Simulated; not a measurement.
Species: Ac2+. Configuration: [Rn] 7s1. Method: Dirac Kohn-Sham, HCTH/407, spin-unpolarised, spherical densities, finite nucleus; Fermi nuclear charge, rms radius 5.6697 fm; computed with a radial shooting solver on a logarithmic mesh with Libxc functionals.

Unscreened Slater integrals over Kohn-Sham orbitals (hartree). Large and small components are both included. Empty in this configuration: 6d3/2.

F0(7s1/2,7s1/2): 0.23929
F0(7s1/2,6p3/2): 0.28769
G1(7s1/2,6p3/2): 0.035103
F0(7s1/2,6p1/2): 0.29246
G1(7s1/2,6p1/2): 0.023293
F0(7s1/2,6s1/2): 0.29661
G0(7s1/2,6s1/2): 0.014122
F0(7s1/2,6d3/2): 0.26633
G2(7s1/2,6d3/2): 0.093886
F0(6p3/2,6p3/2): 0.45150
F2(6p3/2,6p3/2): 0.24792
F0(6p3/2,6p1/2): 0.47546
G2(6p3/2,6p1/2): 0.24910
F0(6p3/2,6s1/2): 0.49594
G1(6p3/2,6s1/2): 0.29836
F0(6p3/2,6d3/2): 0.36537
F2(6p3/2,6d3/2): 0.17915
G1(6p3/2,6d3/2): 0.20221
G3(6p3/2,6d3/2): 0.12703
F0(6p1/2,6p1/2): 0.50570
F0(6p1/2,6s1/2): 0.53226
G1(6p1/2,6s1/2): 0.36483
F0(6p1/2,6d3/2): 0.37581
G1(6p1/2,6d3/2): 0.16400
F0(6s1/2,6s1/2): 0.56502
F0(6s1/2,6d3/2): 0.38426
G2(6s1/2,6d3/2): 0.097469
F0(6d3/2,6d3/2): 0.31841
F2(6d3/2,6d3/2): 0.16999

The calculation behind this took 0.37 s of wall time on one thread (processor not recorded).
